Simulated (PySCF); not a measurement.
## ORD: `CO[C@H]1C[C@H](C)[S@@]1=O`, C5H10O2S

Geometry:
```json
{"atom": "C1", "x (Å)": "-2.909", "y (Å)": "0.375", "z (Å)": "-0.249"}
{"atom": "O2", "x (Å)": "-1.724", "y (Å)": "1.137", "z (Å)": "-0.187"}
{"atom": "C3", "x (Å)": "-0.585", "y (Å)": "0.374", "z (Å)": "-0.337"}
{"atom": "C4", "x (Å)": "0.717", "y (Å)": "1.126", "z (Å)": "-0.093"}
{"atom": "C5", "x (Å)": "1.429", "y (Å)": "0.024", "z (Å)": "0.691"}
{"atom": "C6", "x (Å)": "2.340", "y (Å)": "-0.862", "z (Å)": "-0.123"}
{"atom": "S7", "x (Å)": "-0.200", "y (Å)": "-0.847", "z (Å)": "1.066"}
{"atom": "O8", "x (Å)": "-0.178", "y (Å)": "-2.198", "z (Å)": "0.501"}
{"atom": "H9", "x (Å)": "-2.911", "y (Å)": "-0.395", "z (Å)": "0.530"}
{"atom": "H10", "x (Å)": "-3.732", "y (Å)": "1.067", "z (Å)": "-0.089"}
{"atom": "H11", "x (Å)": "-3.015", "y (Å)": "-0.110", "z (Å)": "-1.226"}
{"atom": "H12", "x (Å)": "-0.593", "y (Å)": "-0.222", "z (Å)": "-1.260"}
{"atom": "H13", "x (Å)": "1.232", "y (Å)": "1.447", "z (Å)": "-0.999"}
{"atom": "H14", "x (Å)": "0.513", "y (Å)": "2.000", "z (Å)": "0.524"}
{"atom": "H15", "x (Å)": "1.911", "y (Å)": "0.358", "z (Å)": "1.609"}
{"atom": "H16", "x (Å)": "2.680", "y (Å)": "-1.703", "z (Å)": "0.479"}
{"atom": "H17", "x (Å)": "3.207", "y (Å)": "-0.303", "z (Å)": "-0.469"}
{"atom": "H18", "x (Å)": "1.811", "y (Å)": "-1.262", "z (Å)": "-0.985"}
```

Level of theory: TDDFT CAM-B3LYP/def2-SVPD circular dichroism and optical rotation, one conformer, gas phase in PySCF 2.14.0. Geometry: GFN2-xTB.

The molecule is flexible and this is one conformer; a measurement averages over conformers.

Stereocentres: C3 R, C5 S, S7 S.

Problem. What is the specific rotation at 633, 589.3, 546, 436, 405, 365, 355 nm?

Solution. [α] in deg dm⁻¹ (g/mL)⁻¹:
| λ (nm) | origin-invariant length gauge | modified velocity gauge | length gauge (centre of mass) | isotropic polarisability (au) |
| --- | --- | --- | --- | --- |
| 633 | -215.0 | -219.7 | -214.1 | 88.8 |
| 589.3 | -254.0 | -259.9 | -253.0 | 89.1 |
| 546 | -304.9 | -312.4 | -303.7 | 89.5 |
| 436 | -543.0 | -560.1 | -540.6 | 91.3 |
| 405 | -667.8 | -691.2 | -664.8 | 92.1 |
| 365 | -914.1 | -952.6 | -909.7 | 93.6 |
| 355 | -999.7 | -1044.1 | -994.7 | 94.1 |

Problem. And for the mirror image at 589.3 nm?

Solution. +254.0 deg dm⁻¹ (g/mL)⁻¹ (origin-invariant length gauge): the same size and the opposite sign.

Problem. What is the molar rotation [Φ] = [α]·M/100 of the geometry above at 589.3 nm?

Solution. With M = 134.19 g/mol, -340.9 deg cm² dmol⁻¹ (origin-invariant length gauge).

The first excitation lies at 5.16 eV (240 nm) with R = +0.9 × 10⁻⁴⁰ esu² cm² (velocity form).

The PySCF run behind this (18 atoms in its input) took 2.1 min of wall time on one thread of Intel Xeon Platinum 8259CL, with a peak memory of 1.1 GiB. The host was shared with other jobs, which can slow a run.
